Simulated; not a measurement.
Computed with an electronic-structure code on PBE0-D4/def2-TZVP structures; ΔE is electronic, products minus reactants. CBS: MP2 limit from def2 TZ/QZ plus the TZ coupled-cluster correction, frozen cores. Functionals use def2-TZVPP. Scalar relativity is left out up to krypton. One conformer a species, not always the lowest.

`[BH2][Zn][OH]` + `[SiH3][SiH2]CCl` → `[OH][Zn][CH2]Cl` + `B[SiH2][SiH3]`  (redistribution)

```json
{"level": "PBE", "ΔE (kcal/mol)": "1.0"}
{"level": "r2SCAN", "ΔE (kcal/mol)": "1.4"}
{"level": "MP2/def2-TZVPP", "ΔE (kcal/mol)": "2.2"}
{"level": "SCS-MP2/def2-QZVPP", "ΔE (kcal/mol)": "2.6"}
```

(1) What does CCSD(T)/CBS give? (An estimate is asked.)

Largest T1 diagnostic among the species: 0.017.

Answers

(1) Computed: +1.9 kcal/mol. The listed levels differ from it by -0.9, -0.5, 0.3, 0.7 kcal/mol.

CCSD(T)/CBS has its own doubt, a few kJ/mol, so smaller differences from it don't rank the levels.

Wall-clock times of runs on species here: PBE0-D4/def2-TZVP vibrational analysis (3 runs), 62 s to 2.5 min each. They ran on 2 threads of Arm Neoverse V1 or Arm Neoverse V2. Shared hosts; development build.
